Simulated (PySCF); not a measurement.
F$_{6}$Se, charge +2, singlet, at a GFN2-xTB geometry of the parent state (a state made from the parent by changing its charge); TPSS/6-31G run with PySCF.

Input for PySCF:
```python
from pyscf import gto, scf, dft

mol = gto.M(
    atom='''
F     0.97227429   -1.31989934   -0.49748921
Se   -0.00000000    0.00000000    0.00000000
F     1.22973411    1.08914258   -0.48628133
F    -1.22973411   -1.08914258    0.48628133
F    -0.69092966    0.08112488   -1.56556125
F     0.69092966   -0.08112488    1.56556125
F    -0.97227429    1.31989934    0.49748921
''',
    basis='6-31g',
    charge=2,
    verbose=4,
)

mf = dft.RKS(mol)
mf.xc = 'tpss'
mf.kernel()
mf.analyze()
```

What the program printed (banner, timings and long lists left out):

```
PySCF version 2.14.0

[INPUT] verbose = 4
[INPUT] num. atoms = 7
[INPUT] num. electrons = 86
[INPUT] charge = 2
[INPUT] spin (= nelec alpha-beta = 2S) = 0
[INPUT] symmetry False subgroup None
[INPUT] Mole.unit = angstrom
[INPUT] Symbol           X                Y                Z      unit          X                Y                Z       unit  Magmom
[...]
nuclear repulsion = 816.949312583251
number of shells = 41
number of NR pGTOs = 222
number of NR cGTOs = 81
basis = 6-31g
ecp = {}

******** <class 'pyscf.dft.rks.RKS'> ********
method = RKS
initial guess = minao
damping factor = 0
level_shift factor = 0
DIIS = <class 'pyscf.scf.diis.CDIIS'>
diis_start_cycle = 1
diis_space = 8
diis_damp = 0
SCF conv_tol = 1e-09
SCF conv_tol_grad = None
SCF max_cycles = 50
direct_scf = True
direct_scf_tol = 1e-13
XC library pyscf.dft.libxc version 7.1.2
    S. Lehtola, C. Steigemann, M. J. T. Oliveira, and M. A. L. Marques,  SoftwareX 7, 1–5 (2018)
XC functionals = tpss
    J. Tao, J. P. Perdew, V. N. Staroverov, and G. E. Scuseria,  Phys. Rev. Lett. 91, 146401 (2003)
    J. P. Perdew, J. Tao, V. N. Staroverov, and G. E. Scuseria,  J. Chem. Phys. 120, 6898 (2004)
    J. Tao, J. P. Perdew, V. N. Staroverov, and G. E. Scuseria,  Phys. Rev. Lett. 91, 146401 (2003)
    J. P. Perdew, J. Tao, V. N. Staroverov, and G. E. Scuseria,  J. Chem. Phys. 120, 6898 (2004)
radial grids:
    Treutler-Ahlrichs [JCP 102, 346 (1995); DOI:10.1063/1.469408] (M4) radial grids

becke partition: Becke, JCP 88, 2547 (1988); DOI:10.1063/1.454033
pruning grids: <function nwchem_prune>
grids dens level: 3
symmetrized grids: False
atomic radii adjust function: <function treutler_atomic_radii_adjust>
small_rho_cutoff = 0
Set gradient conv threshold to 3.16228e-05
Initial guess from minao.
tot grids = 106000
init E= -3000.40548470292

WARN: HOMO -0.444989034117792 == LUMO -0.444983504106732

cycle= 1 E= -2998.17645738138  delta_E= 2.23  |g|= 1.09  |ddm|= 3.28
[...]
cycle= 2 E= -2996.27949748784  delta_E=  1.9  |g|= 3.28  |ddm|= 5.19
[...]
cycle= 3 E= -2997.9162950135  delta_E= -1.64  |g|= 1.72  |ddm|= 3.48
[...]
cycle= 4 E= -2998.27553353476  delta_E= -0.359  |g|=  1.1  |ddm|= 2.49
[...]
cycle= 5 E= -2998.38194342374  delta_E= -0.106  |g|= 0.833  |ddm|= 2.07
[...]
cycle= 6 E= -2998.35831402615  delta_E= 0.0236  |g|= 0.893  |ddm|= 2.07
[...]
cycle= 7 E= -2998.4413904389  delta_E= -0.0831  |g|= 0.634  |ddm|= 2.05
[...]
cycle= 8 E= -2998.40755578303  delta_E= 0.0338  |g|= 0.747  |ddm|= 2.05

WARN: HOMO -0.94007292843396 == LUMO -0.939599496578189

cycle= 9 E= -2998.43571099356  delta_E= -0.0282  |g|= 0.654  |ddm|= 2.04
[...]
cycle= 10 E= -2998.44797107456  delta_E= -0.0123  |g|= 0.611  |ddm|= 2.04
[...]
cycle= 11 E= -2998.44624542074  delta_E= 0.00173  |g|= 0.616  |ddm|= 2.04

WARN: HOMO -0.942482555385037 == LUMO -0.942249895537098

cycle= 12 E= -2998.46250460676  delta_E= -0.0163  |g|= 0.571  |ddm|= 2.01
[...]
cycle= 13 E= -2998.44839782948  delta_E= 0.0141  |g|= 0.608  |ddm|= 2.05

WARN: HOMO -0.942064817943853 == LUMO -0.941901737650025

cycle= 14 E= -2998.46137150227  delta_E= -0.013  |g|= 0.571  |ddm|= 2.04
[...]
cycle= 15 E= -2998.44452298015  delta_E= 0.0168  |g|= 0.623  |ddm|= 2.04

WARN: HOMO -0.943033123348269 == LUMO -0.942419703034586

cycle= 16 E= -2998.45045350816  delta_E= -0.00593  |g|= 0.601  |ddm|= 0.141

WARN: HOMO -0.943256899024326 == LUMO -0.94243733646249

cycle= 17 E= -2998.45361242857  delta_E= -0.00316  |g|= 0.591  |ddm|= 2.04

WARN: HOMO -0.942898571988821 == LUMO -0.942692869649989

cycle= 18 E= -2998.50457970172  delta_E= -0.051  |g|= 0.449  |ddm|= 1.13

WARN: HOMO -0.943116106293792 == LUMO -0.942660186103383

cycle= 19 E= -2998.45172862095  delta_E= 0.0529  |g|= 0.595  |ddm|= 2.05

WARN: HOMO -0.943066558902984 == LUMO -0.94254495962008

cycle= 20 E= -2998.46421585925  delta_E= -0.0125  |g|= 0.565  |ddm|= 0.407

WARN: HOMO -0.943117732243783 == LUMO -0.942393277906096

cycle= 21 E= -2998.47692497344  delta_E= -0.0127  |g|= 0.532  |ddm|= 0.278
[...]
cycle= 22 E= -2998.52131553443  delta_E= -0.0444  |g|= 0.392  |ddm|= 2.02

WARN: HOMO -0.941645722732457 == LUMO -0.941577890939717

cycle= 23 E= -2998.52800140154  delta_E= -0.00669  |g|= 0.349  |ddm|= 0.534

WARN: HOMO -0.941740178956144 == LUMO -0.941658520756403

cycle= 24 E= -2998.53012333636  delta_E= -0.00212  |g|= 0.341  |ddm|= 1.84
[...]
cycle= 25 E= -2998.16432382798  delta_E= 0.366  |g|= 1.25  |ddm|= 1.99
[...]
cycle= 26 E= -2998.51730927526  delta_E= -0.353  |g|= 0.411  |ddm|=  1.2
[...]
cycle= 27 E= -2998.4631688842  delta_E= 0.0541  |g|= 0.603  |ddm|= 1.14
[...]
cycle= 28 E= -2998.52240923654  delta_E= -0.0592  |g|= 0.386  |ddm|= 0.892
[...]
cycle= 29 E= -2998.53098350646  delta_E= -0.00857  |g|= 0.346  |ddm|= 1.31
[...]
cycle= 30 E= -2998.39430961692  delta_E= 0.137  |g|= 0.796  |ddm|= 1.82
[...]
cycle= 31 E= -2998.44680723403  delta_E= -0.0525  |g|= 0.636  |ddm|= 0.565
[...]
cycle= 32 E= -2998.51001012666  delta_E= -0.0632  |g|= 0.436  |ddm|= 1.63
[...]
cycle= 33 E= -2998.46432605822  delta_E= 0.0457  |g|= 0.608  |ddm|= 1.89
[...]
cycle= 34 E= -2998.49712175873  delta_E= -0.0328  |g|= 0.491  |ddm|= 1.12
[...]
cycle= 35 E= -2998.39716076216  delta_E=  0.1  |g|= 0.78  |ddm|= 2.04
[...]
cycle= 36 E= -2998.13939685503  delta_E= 0.258  |g|= 1.25  |ddm|=    2
[...]
cycle= 37 E= -2998.41094466976  delta_E= -0.272  |g|= 0.757  |ddm|= 1.14
[...]
cycle= 38 E= -2998.47627864428  delta_E= -0.0653  |g|= 0.594  |ddm|= 1.37
[...]
cycle= 39 E= -2998.55266651972  delta_E= -0.0764  |g|= 0.174  |ddm|= 0.779
[...]
cycle= 40 E= -2998.37567849185  delta_E= 0.177  |g|= 0.839  |ddm|= 1.93
[...]
cycle= 41 E= -2998.53252707256  delta_E= -0.157  |g|= 0.331  |ddm|= 1.93
[...]
cycle= 42 E= -2998.47529433124  delta_E= 0.0572  |g|= 0.582  |ddm|= 1.84
[...]
cycle= 43 E= -2998.43557624777  delta_E= 0.0397  |g|= 0.681  |ddm|= 1.38

WARN: HOMO -0.941332102779787 == LUMO -0.940670976136079

cycle= 44 E= -2998.50115598363  delta_E= -0.0656  |g|= 0.476  |ddm|= 0.596

WARN: HOMO -0.941427607883231 == LUMO -0.940895954214567

cycle= 45 E= -2998.51874892661  delta_E= -0.0176  |g|= 0.408  |ddm|= 1.18
[...]
cycle= 46 E= -2998.42166414257  delta_E= 0.0971  |g|= 0.701  |ddm|= 1.32

WARN: HOMO -0.941847793349905 == LUMO -0.941472923771847

cycle= 47 E= -2998.49244221374  delta_E= -0.0708  |g|= 0.515  |ddm|= 1.07
[...]
cycle= 48 E= -2998.42252480039  delta_E= 0.0699  |g|= 0.752  |ddm|= 2.04
[...]
cycle= 49 E= -2998.42329665392  delta_E= -0.000772  |g|= 0.734  |ddm|= 1.23
[...]
cycle= 50 E= -2998.36379284822  delta_E= 0.0595  |g|= 0.849  |ddm|= 1.11
SCF not converged.
SCF energy = -2998.36379284822
**** SCF Summaries ****
Total Energy =                       -2998.363792848219418
Nuclear Repulsion Energy =             816.949312583251299
One-electron Energy =                -5749.653652393950324
Two-electron Energy =                 1934.340546962479493
Two-electron Coulomb Energy =         2083.410906037471705
DFT Exchange-Correlation Energy =     -149.070359074992211
HOMO-LUMO gap [eV] =                     0.168507376221267
**** MO energy ****
[...]
 ** Mulliken pop on meta-lowdin orthogonal AOs  **
 ** Mulliken pop  **
 ** Mulliken atomic charges  **
charge of    0F =      0.35636
charge of    1Se =      2.24903
charge of    2F =     -0.39067
charge of    3F =     -0.40381
charge of    4F =     -0.07025
charge of    5F =      0.33738
charge of    6F =     -0.07804

WARN: System has nonzero charge 2; the dipole moment is origin-dependent.
Location of origin: [0. 0. 0.]

Dipole moment(X, Y, Z, Debye):  3.41940, -2.81009,  1.97597
```

The run did not converge; its last values are not results.
